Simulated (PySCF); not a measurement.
BrCl. Atoms are numbered in the order given.

```xyz
2

Cl     0.0000     0.0000    -1.4574
Br     0.0000     0.0000     0.7079
```
Charge 0, spin multiplicity 1.

Coordinates come from a B3LYP-D3(BJ)/def2-TZVP optimisation.

Calculation: r2SCAN/def2-TZVPD (PySCF).

Mulliken values depend strongly on the basis, most of all with diffuse functions as here. Atomic charges (e):

| atom | Mulliken | IAO | meta-Löwdin |
|---|---|---|---|
| Cl1 | -0.07 | -0.09 | -0.08 |
| Br2 | 0.07 | 0.09 | 0.08 |
